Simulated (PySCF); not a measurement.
PySCF input (CCSD(T)/cc-pVDZ):

```python
from pyscf import gto, scf, mp, cc as ccmod

mol = gto.M(
    atom='''
    B    -0.00000000   -0.00000000   -0.19866434
    H     0.00000000    0.00000000    0.99332168
    ''',
    basis='cc-pvdz',
    charge=0,
    spin=2,
    symmetry='C2v',
    verbose=4,
)

mf = scf.UHF(mol)
mf.conv_tol = 1e-10
mf.max_cycle = 100
mf.kernel()
mp2 = mp.MP2(mf, frozen=1).run()
cc = ccmod.CCSD(mf, frozen=1)
cc.max_cycle = 100
cc.kernel()
et = cc.ccsd_t()
print(f'E(CCSD(T)) = {cc.e_tot + et:.9f}')
```

Output:

```
PySCF version 2.14.0

[INPUT] verbose = 4
[INPUT] num. atoms = 2
[INPUT] num. electrons = 6
[INPUT] charge = 0
[INPUT] spin (= nelec alpha-beta = 2S) = 2
[INPUT] symmetry C2v subgroup None
[INPUT] Mole.unit = angstrom
[INPUT] Symbol           X                Y                Z      unit          X                Y                Z       unit  Magmom
[INPUT]  1 B      0.000000000000   0.000000000000  -0.198664340000 AA    0.000000000000   0.000000000000  -0.375421193317 Bohr   0.0
[INPUT]  2 H      0.000000000000   0.000000000000   0.993321680000 AA    0.000000000000   0.000000000000   1.877105928793 Bohr   0.0

nuclear repulsion = 2.21972909933961
point group symmetry = Coov, use subgroup C2v
symmetry origin: [ 0.0000000e+00  0.0000000e+00 -6.2990871e-09]
symmetry axis x: [1. 0. 0.]
symmetry axis y: [0. 1. 0.]
symmetry axis z: [0. 0. 1.]
num. orbitals of irrep A1 = 10
num. orbitals of irrep A2 = 1
num. orbitals of irrep B1 = 4
num. orbitals of irrep B2 = 4
number of shells = 8
number of NR pGTOs = 33
number of NR cGTOs = 19
basis = cc-pvdz
ecp = {}

******** <class 'pyscf.scf.uhf_symm.SymAdaptedUHF'> ********
method = SymAdaptedUHF
initial guess = minao
damping factor = 0
level_shift factor = 0
DIIS = <class 'pyscf.scf.diis.CDIIS'>
diis_start_cycle = 1
diis_space = 8
diis_damp = 0
SCF conv_tol = 1e-10
SCF conv_tol_grad = None
SCF max_cycles = 100
direct_scf = True
direct_scf_tol = 1e-13
number electrons alpha = 4  beta = 2
Freeze 0 electrons in irreps []
    6 free electrons in irreps A1 A2 B1 B2
Set gradient conv threshold to 1e-05
init E= -24.9249420657882
alpha HOMO (B1) = 0.0150892681320673  LUMO (B2) = 0.0150892681320682
beta  HOMO (A1) = -0.682034268838629  LUMO (A1) = -0.165710838605434

WARN: HOMO 0.0150892681320673 >= LUMO -0.165710838605434

WARN: alpha-A1 HOMO -0.165710838605434 > system LUMO -0.165710838605434

WARN: alpha-B1 HOMO 0.0150892681320673 > system LUMO -0.165710838605434

WARN: beta-A1 LUMO -0.165710838605434 < system HOMO 0.0150892681320673

cycle= 1 E= -25.05839592005  delta_E= -0.133  |g|= 0.156  |ddm|= 0.971
alpha HOMO (B1) = -0.323354157580007  LUMO (B2) = 0.00093156277568271
beta  HOMO (A1) = -0.614732126294821  LUMO (A1) = -0.0106418162500903
  HOMO = -0.32335415758  LUMO = -0.0106418162501  gap/eV = 8.50934
cycle= 2 E= -25.0988338639269  delta_E= -0.0404  |g|= 0.0664  |ddm|= 0.31
alpha HOMO (B1) = -0.311318476848754  LUMO (B2) = 0.0450157594475983
beta  HOMO (A1) = -0.569224245434887  LUMO (A1) = 0.0533318214354845
  HOMO = -0.311318476849  LUMO = 0.0450157594476  gap/eV = 9.69635
cycle= 3 E= -25.1085856124799  delta_E= -0.00975  |g|= 0.0305  |ddm|= 0.141
alpha HOMO (B1) = -0.320531125564775  LUMO (B2) = 0.0424007804407369
beta  HOMO (A1) = -0.578081354323211  LUMO (A1) = 0.0604095443700068
  HOMO = -0.320531125565  LUMO = 0.0424007804407  gap/eV = 9.87588
cycle= 4 E= -25.1112748389097  delta_E= -0.00269  |g|= 0.0124  |ddm|= 0.0881
alpha HOMO (B1) = -0.321742351396735  LUMO (B2) = 0.0412779587282007
beta  HOMO (A1) = -0.579208198795698  LUMO (A1) = 0.0600690965267838
  HOMO = -0.321742351397  LUMO = 0.0412779587282  gap/eV = 9.87829
cycle= 5 E= -25.1117090002963  delta_E= -0.000434  |g|= 0.00369  |ddm|= 0.0403
alpha HOMO (B1) = -0.322800040277749  LUMO (B2) = 0.0409124255674681
beta  HOMO (A1) = -0.580748755208134  LUMO (A1) = 0.0610396820531842
  HOMO = -0.322800040278  LUMO = 0.0409124255675  gap/eV = 9.89712
cycle= 6 E= -25.1117422169231  delta_E= -3.32e-05  |g|= 0.000895  |ddm|= 0.0146
alpha HOMO (B1) = -0.322478610951377  LUMO (B2) = 0.0410822096638777
beta  HOMO (A1) = -0.580366403924393  LUMO (A1) = 0.0607832916538014
  HOMO = -0.322478610951  LUMO = 0.0410822096639  gap/eV = 9.89299
cycle= 7 E= -25.1117435778133  delta_E= -1.36e-06  |g|= 0.000312  |ddm|= 0.0018
alpha HOMO (B1) = -0.32252079293257  LUMO (B2) = 0.0410776934062544
beta  HOMO (A1) = -0.580324410489307  LUMO (A1) = 0.0607987912495185
  HOMO = -0.322520792933  LUMO = 0.0410776934063  gap/eV = 9.89402
cycle= 8 E= -25.111743787746  delta_E= -2.1e-07  |g|= 6.9e-05  |ddm|= 0.00115
alpha HOMO (B1) = -0.322513490582504  LUMO (B2) = 0.0410755832555049
beta  HOMO (A1) = -0.580286332659364  LUMO (A1) = 0.0607890729738054
  HOMO = -0.322513490583  LUMO = 0.0410755832555  gap/eV = 9.89376
cycle= 9 E= -25.1117437967747  delta_E= -9.03e-09  |g|= 7.98e-06  |ddm|= 0.000256
alpha HOMO (B1) = -0.322513748879267  LUMO (B2) = 0.0410756494376443
beta  HOMO (A1) = -0.580281980909721  LUMO (A1) = 0.0607901944902847
  HOMO = -0.322513748879  LUMO = 0.0410756494376  gap/eV = 9.89377
cycle= 10 E= -25.1117437968754  delta_E= -1.01e-10  |g|= 1.99e-06  |ddm|= 2.02e-05
alpha HOMO (B1) = -0.322513872650171  LUMO (B2) = 0.0410761409289993
beta  HOMO (A1) = -0.580280395923834  LUMO (A1) = 0.0607902173417472
  HOMO = -0.32251387265  LUMO = 0.041076140929  gap/eV = 9.89379
cycle= 11 E= -25.1117437968827  delta_E= -7.3e-12  |g|= 4.17e-07  |ddm|= 7.65e-06
alpha HOMO (B1) = -0.32251395848655  LUMO (B2) = 0.0410762101246652
beta  HOMO (A1) = -0.580280230257588  LUMO (A1) = 0.0607902644132605
  HOMO = -0.322513958487  LUMO = 0.0410762101247  gap/eV = 9.89379
Extra cycle  E= -25.111743796883  delta_E= -2.77e-13  |g|= 1.94e-07  |ddm|= 9.06e-07
converged SCF energy = -25.111743796883  <S^2> = 2.0020702  2S+1 = 3.0013798

******** <class 'pyscf.mp.ump2.UMP2'> ********
nocc = (np.int64(3), np.int64(1)), nmo = (18, 18)
frozen orbitals 1
E(UMP2) = -25.1518585237256  E_corr = -0.04011472684263
E(SCS-UMP2) = -25.1533893277271  E_corr = -0.0416455308441014
E_corr(same-spin) = -0.00749093234660137
E_corr(oppo-spin) = -0.0326237944960286

******** <class 'pyscf.cc.uccsd.UCCSD'> ********
CC2 = 0
CCSD nocc = (np.int64(3), np.int64(1)), nmo = (18, 18)
frozen orbitals 1
max_cycle = 100
direct = 0
conv_tol = 1e-07
conv_tol_normt = 1e-06
diis_space = 6
diis_start_cycle = 0
diis_start_energy_diff = 1e+09
Init t2, MP2 energy = -0.0401147272031719
Init E_corr(UCCSD) = -0.0401147272032159
cycle = 1  E_corr(UCCSD) = -0.0498714339665749  dE = -0.00975670676  norm(t1,t2) = 0.0394222
cycle = 2  E_corr(UCCSD) = -0.0526187008123991  dE = -0.00274726685  norm(t1,t2) = 0.0177328
cycle = 3  E_corr(UCCSD) = -0.0545487391757153  dE = -0.00193003836  norm(t1,t2) = 0.0106153
cycle = 4  E_corr(UCCSD) = -0.0545323980035001  dE = 1.63411722e-05  norm(t1,t2) = 0.00386481
cycle = 5  E_corr(UCCSD) = -0.0545615395540482  dE = -2.91415505e-05  norm(t1,t2) = 0.000734186
cycle = 6  E_corr(UCCSD) = -0.0545519557200122  dE = 9.58383404e-06  norm(t1,t2) = 0.00018718
cycle = 7  E_corr(UCCSD) = -0.0545584916295345  dE = -6.53590952e-06  norm(t1,t2) = 6.30716e-05
cycle = 8  E_corr(UCCSD) = -0.0545562164174868  dE = 2.27521205e-06  norm(t1,t2) = 1.93135e-05
cycle = 9  E_corr(UCCSD) = -0.0545561917629861  dE = 2.46545007e-08  norm(t1,t2) = 3.84245e-06
cycle = 10  E_corr(UCCSD) = -0.0545562827382543  dE = -9.09752682e-08  norm(t1,t2) = 1.45469e-06
cycle = 11  E_corr(UCCSD) = -0.0545563050300657  dE = -2.22918114e-08  norm(t1,t2) = 3.09729e-07
UCCSD converged
E(UCCSD) = -25.16630010191306  E_corr = -0.0545563050300657
UCCSD(T) correction = -0.000814872783194748
E(CCSD(T)) = -25.167114975
```
